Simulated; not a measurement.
`BNC[TeH]` + `CC[SiH3]` → `CC[SiH2][TeH]` + `BNC`  (formal exchange of groups at a Te–C bond)

Isolated molecules relaxed with PBE0-D4/def2-TZVP; ΔE leaves out vibrations. CBS: MP2 limit from def2 TZ/QZ plus the TZ coupled-cluster correction, frozen cores. DFT in def2-TZVPP. B3LYP here is the variant with VWN-RPA as its local correlation; programs differ in this. Elements past krypton have def2 core potentials. For Te outer-core shells are correlated without core-valence functions, which leaves a few kJ/mol of doubt a bond. Each species was taken in one conformer, which may not be the lowest.

| level | ΔE (kcal/mol) |
| --- | --- |
| B2PLYP | -23.0 |
| r2SCAN | -24.0 |
| PBE0 | -24.7 |
| B3LYP | -22.6 |
| HF/def2-TZVPP | -24.5 |
| MP2/def2-TZVPP | -23.6 |
| HF/CBS(def2) | -24.4 |
| CCSD/CBS(def2) | -24.2 |

Q: What does CCSD(T)/CBS give? (An estimate is asked.)

A: The calculation gave: -23.8 kcal/mol. The listed levels differ from it by 0.8, -0.2, -0.9, 1.2, -0.7, 0.2, -0.6, -0.4 kcal/mol.

Largest T1 diagnostic among the species: 0.012.

From PBE to PBE0 (25 % exact exchange), in def2-TZVPP and without D4, ΔE moves by −1.3 kcal/mol. In def2-TZVPP, CCSD(T) changes the Hartree–Fock value by +1.8 kcal/mol (the triples alone add +0.4 kcal/mol) and MP2 changes it by +0.9 kcal/mol.

CCSD(T)/CBS has its own doubt, a few kJ/mol and more with outer-core shells, so smaller differences from it don't rank the levels.

Wall times of runs on species here (9 to 12 atoms): PBE0-D4/def2-TZVPP single point (4 runs), 0.85 to 2.6 s each; PBE0-D4/def2-TZVP relaxation (4 runs), 4.7 to 33 s each; PBE0-D4/def2-TZVP vibrational analysis (2 runs), 28 s to 1.7 min each; CCSD(T)/def2-TZVPP single point (4 runs), 10 s to 2.5 min each. They ran on 2 to 4 threads of various Arm Neoverse and Intel Xeon processors (where recorded). Some hosts were shared, so the times are rough. The program was a development build.
